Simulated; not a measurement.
The numbers below are computed, except where a source is named.
Ionisation of the nobelium ion No5+, [Rn] 5f11, to No6+, [Rn] 5f10, under several functionals. Dirac Kohn-Sham, spin-unpolarised, spherical densities, point nucleus; open shells fill j = l - 1/2 first; a radial shooting solver on a logarithmic mesh with Libxc functionals.

functional         E(No5+) (hartree)  Exc (hartree)  IE (eV)  -e(HOMO) (eV)  <r> HOMO (bohr)  IE error (eV)
PBEsol                   -36797.9037      -572.9167   80.309         70.647           0.9613         +6.309
exchange-only PBE        -36800.1257      -575.1600   78.683         69.053           0.9630         +4.683
PW91                     -36809.1670      -584.2818   80.356         70.694           0.9611         +6.356
PBE                      -36806.4778      -581.5677   80.279         70.617           0.9610         +6.279

NIST Atomic Spectra Database: 74 eV (theoretical). Closest: exchange-only PBE. The Delta-SCF values span 1.67 eV, the total energies 11.26 hartree. The highest occupied level is 5f7/2. Spin polarisation and multiplet splitting are left out, so open shells lie too high by an amount that depends on their filling.

Beside tabulated values, note that spin-unpolarised runs miss the spin-polarisation part of the exchange energy of open shells.

Time and hardware: 8 timed runs behind this took 0.2 to 0.21 s of wall time each (median 0.2 s), on one thread (processor not recorded).
